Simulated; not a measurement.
Results of a calculation; reference values are marked as such.
Ge4+, 28 electrons, occupied as [Ar] 3d10. Level of theory: Dirac Kohn-Sham, PBE, spin-unpolarised, spherical densities, point nucleus (a radial shooting solver on a logarithmic mesh with Libxc functionals).

Normalised radial functions P(r) = r R(r) (large component), r in bohr:

r	2p3/2	3d5/2
0.001572	0.0024	0.0000
0.002048	0.0040	0.0000
0.002666	0.0066	0.0000
0.003472	0.0111	0.0000
0.004521	0.0184	0.0000
0.005886	0.0304	0.0001
0.007665	0.0500	0.0002
0.009981	0.0814	0.0004
0.013	0.1311	0.0009
0.01692	0.2082	0.0018
0.02204	0.3248	0.0038
0.02869	0.4950	0.0078
0.03736	0.7321	0.0157
0.04865	1.0421	0.0310
0.06335	1.4129	0.0594
0.08249	1.8009	0.1097
0.1074	2.1228	0.1933
0.1399	2.2662	0.3220
0.1821	2.1352	0.5015
0.2371	1.7194	0.7206
0.3088	1.1373	0.9431
0.4021	0.5888	1.1107
0.5236	0.2242	1.1614
0.6817	0.0581	1.0698
0.8877	0.0093	0.8642
1.156	0.0008	0.6047
1.505	0.0000	0.3560
1.96	0.0000	0.1675
2.552	0.0000	0.0579
3.323	0.0000	0.0132
4.327	0.0000	0.0017
5.634	0.0000	0.0001

2p3/2: eigenvalue -1237.1 eV, 0 radial nodes, <r> = 0.185 bohr, 90 % of the charge inside 0.302 bohr. 3d5/2: eigenvalue -77.785 eV, 0 radial nodes, <r> = 0.719 bohr, 90 % of the charge inside 1.21 bohr.

Run time: the calculation behind this took 0.11 s of wall time on one thread of Arm Neoverse V2. The host was shared, so the time is rough.
